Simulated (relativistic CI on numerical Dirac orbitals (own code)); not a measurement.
## Forbidden transitions in Fm⁶¹⁺

These numbers are calculated, not measured: Dirac-Coulomb-Breit CI, KLI orbitals optimised for each configuration, model QED (radiative potential, 1s self-energy scaled to tabulated hydrogen-like ionisation energies), unscaled Slater integrals (own radial code, finite nucleus).

Configuration list (outside the closed core [Ar] 3d10): 4s2 4p6 4d3, 4s2 4p6 4d2 4f, 4s2 4p5 4d4, 4s 4p6 4d4, 4s 4p6 4d3 4f, 4s2 4p6 4d 4f 5s, 4s2 4p6 4d2 5s, 4s2 4p6 4d2 5p, 4s2 4p6 4d2 5d, 4s2 4p5 4d3 5s, 4s2 4p6 4d 4f2, 4s2 4p6 4f3, 4s 4p6 4d 4f3, 4s2 4p6 4f2 5s, 4s2 4p6 4f2 5p, 4s2 4p6 4d 5s2, 4s2 4p6 4f 5s2, 4s 4p6 4d 4f 5s2, 4s2 4p6 5s2 5p. Double excitations out of closed p, d and f shells are left out; levels of such configurations are missing from the list, as are those of other unlisted configurations, and high levels can miss mixing partners. These lack a partner that the ground configuration has and come out too high: 4s2 4p6 4d2 5d, 4s2 4p5 4d3 5s.

```tsv
λ vac (Å)	Lower	Upper	Type	A (s⁻¹)	gf	Branching (%)
122.09	4s2 4p6 4d3 4P_3/2 [10]	4s2 4p6 4d3 2D_5/2 [20]	M1	4.16e+06	5.58e-05	28.9
124.75	4s2 4p6 4d3 4P_5/2 [12]	4s2 4p6 4d3 2D_5/2 [20]	M1	3.56e+06	4.98e-05	24.7
126.80	4s2 4p6 4d3 2G_7/2 [6]	4s2 4p6 4d3 2F_5/2 [15]	M1	1.85e+06	2.67e-05	43.8
129.28	4s2 4p6 4d3 4F_5/2 [2]	4s2 4p6 4d3 4P_3/2 [10]	M1	3.16e+06	3.17e-05	25.7
129.75	4s2 4p6 4d3 4P_3/2 [10]	4s2 4p6 4d3 2P_3/2 [19]	M1	4.77e+06	4.81e-05	36.3
130.16	4s2 4p6 4d3 2D_5/2 [7]	4s2 4p6 4d3 2D_3/2 [16]	M1	3.90e+06	3.96e-05	73.4
130.76	4s2 4p6 4d3 4P_3/2 [3]	4s2 4p6 4d3 4P_5/2 [12]	M1	4.42e+06	6.80e-05	61.0
132.42	4s2 4p6 4d3 4F_7/2 [8]	4s2 4p6 4d3 2G_9/2 [18]	M1	7.07e+06	1.86e-04	55.4
132.75	4s2 4p6 4d3 4P_5/2 [12]	4s2 4p6 4d3 2P_3/2 [19]	M1	4.20e+06	4.43e-05	31.9
133.18	4s2 4p6 4d3 2H_9/2 [5]	4s2 4p6 4d3 2H_11/2 [13]	M1	2.54e+06	8.12e-05	99.6
133.81	4s2 4p6 4d3 4P_3/2 [3]	4s2 4p6 4d3 4P_3/2 [10]	M1	7.47e+06	8.02e-05	60.6
135.98	4s2 4p6 4d3 4P_1/2 [4]	4s2 4p6 4d3 2P_1/2 [11]	M1	7.83e+06	4.34e-05	93.3
137.45	4s2 4p6 4d3 4F_5/2 [2]	4s2 4p6 4d3 4F_7/2 [8]	M1	9.18e+06	2.08e-04	80.4
137.65	4s2 4p6 4d3 4F_9/2 [9]	4s2 4p6 4d3 2G_9/2 [18]	M1	5.06e+06	1.44e-04	39.7
140.64	4s2 4p6 4d3 2D_3/2 [1]	4s2 4p6 4d3 4P_3/2 [3]	M1	5.29e+06	6.27e-05	99.9
142.44	4s2 4p6 4d3 2H_9/2 [5]	4s2 4p6 4d3 4F_9/2 [9]	M1	4.31e+06	1.31e-04	63.7
142.74	4s2 4p6 4d3 2G_7/2 [6]	4s2 4p6 4d3 4F_9/2 [9]	M1	2.44e+06	7.46e-05	36.1
146.02	4s2 4p6 4d3 2D_3/2 [1]	4s2 4p6 4d3 4F_5/2 [2]	M1	6.83e+06	1.31e-04	100.0
148.84	4s2 4p6 4d3 2G_7/2 [6]	4s2 4p6 4d3 4F_7/2 [8]	M1	2.20e+06	5.84e-05	19.3
149.42	4s2 4p6 4d3 2D_5/2 [7]	4s2 4p6 4d3 2F_5/2 [15]	M1	2.21e+06	4.43e-05	52.4
```

Terms are leading LS components. Brackets give the number of a level in order of energy, since labels repeat. The list gives strong lines, with weight on those to low levels, among the lowest 200 of 2172 levels, so that lines to higher ones, which can be the strongest, are missing. Levels whose partners in the same complex of configurations lie outside the list can be far off, and so can their lines. Rates are taken at the computed energies, electric ones in the length gauge.

At this charge energies of transitions that change n are usually good to better than 1 %, and those within a shell (Δn = 0) to a few per cent.

LS names give the leading component of a level, which can be under half, so a name can repeat, a term be missing and a line seem to break the LS rules.

Time and hardware: the run behind this needed 2.5 s of wall time on one thread of Arm Neoverse N1. The host was shared with other jobs, which can slow a run.
